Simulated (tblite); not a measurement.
C7H15B.
Cartesian coordinates in Å at the GFN2-xTB level; atoms count from 1:
```xyz
23
C7H15B angstrom
C      3.0157    0.7120    0.0775
C      2.0609   -0.2793   -0.5926
B      0.5380   -0.2034   -0.1664
C     -0.3565   -1.5041   -0.2299
C     -1.8602   -1.2391   -0.3648
C     -2.3115   -0.1254    0.5750
C     -1.6351    1.1946    0.2180
C     -0.1143    1.1175    0.3984
H      3.0390    0.5473    1.1525
H      2.7012    1.7369   -0.1013
H      4.0282    0.5970   -0.3057
H      2.0918   -0.1001   -1.6738
H      2.4576   -1.2895   -0.4597
H     -0.1883   -2.0270    0.7195
H     -0.0399   -2.2053   -1.0059
H     -2.4261   -2.1510   -0.1554
H     -2.0815   -0.9444   -1.3934
H     -3.3960   -0.0091    0.5093
H     -2.0657   -0.3945    1.6049
H     -1.8578    1.4324   -0.8250
H     -2.0480    1.9985    0.8332
H      0.1059    1.1360    1.4722
H      0.3378    2.0270   -0.0034
```

Level: GFN2-xTB in tblite, geometry and Hessian alike; calculated harmonic values, unscaled, isolated species. This tight-binding method is rough: wavenumbers can miss measured ones by several per cent, in bad cases by 10 to 20. One conformer, not necessarily the lowest.

Harmonic wavenumbers (cm⁻¹): 32.3, 67.2, 164.1, 174.2, 201.8, 282.8, 320.2, 337.7, 404.6, 434.2, 555.5, 627.4, 648.6, 718.0, 822.9, 882.8, 885.6, 930.3, 951.8, 966.5, 999.1, 1015.2, 1043.7, 1053.3, 1091.0, 1111.8, 1134.5, 1149.8, 1182.3, 1207.2, 1231.7, 1241.8, 1247.6, 1303.3, 1315.8, 1324.4, 1343.1, 1357.6, 1358.9, 1415.0, 1463.1, 1466.3, 1471.0, 1490.3, 1497.1, 1509.6, 1511.8, 1513.5, 2917.7, 2922.9, 2926.0, 2949.1, 2951.1, 2959.0, 2963.8, 2968.5, 2971.6, 2976.5, 2978.1, 2981.1, 3016.3, 3032.0, 3041.9.

A = 3677, B = 1251, C = 996.2 MHz; mass 110.127 u (most abundant isotopes); point group C1, symmetry number 1.

Q: Zero-point energy?

A: Half the sum of the wavenumbers: 45507 cm⁻¹ = 130.11 kcal/mol.

Q: Entropy at 350 K, 1 bar (ideal gas, RRHO, classical rotation)?

A: Translation 40.83, rotation 29.12, vibration 31.35: S = 101.3 cal/(mol K).

Q: And Cp and H(350 K) − H(0)?

A: Cp = 43.31 cal/(mol K), of which vibrations give 35.36 (their classical limit is 63 R = 125.2); H(350 K) − H(0) = 8.56 kcal/mol without the zero-point energy, 5.78 from vibrations.

Q: How do the functions run with temperature in this model?

A: 
```csv
T (K),S (cal/(mol K)),Cp (cal/(mol K)),H − H(0) (kcal/mol),G − H(0) (kcal/mol),ln q(vib)
150,75.6,21.6,2.20,-9.14,2.87
250,88.9,31.4,4.83,-17.38,5.14
298.15,94.9,37.0,6.48,-21.81,6.25
400,107.5,49.3,10.88,-32.11,8.67
600,131.6,69.8,22.90,-56.04,13.65
900,164.1,90.3,47.16,-100.51,21.22
```

q(vib) and H(0) count from the zero-point level.

Q: Which modes carry the vibrational entropy at 350 K?

A: 32.3 cm⁻¹: 6.00; 67.2 cm⁻¹: 4.55; 164.1 cm⁻¹: 2.81; 174.2 cm⁻¹: 2.69; 201.8 cm⁻¹: 2.41; 282.8 cm⁻¹: 1.80 cal/(mol K); the other 57 give 11.09 together.

Hindered rotation and anharmonicity are outside this model. Other conformers, if any are populated, would add a mixing term that is left out. The structure is chiral; the term R ln 2 for an equal mix with its mirror image is left out.

Time: 2.0 s. Hardware: one thread of an Intel Xeon at 2.70 GHz (shared host). This covers the Hessian and the dipole derivatives.
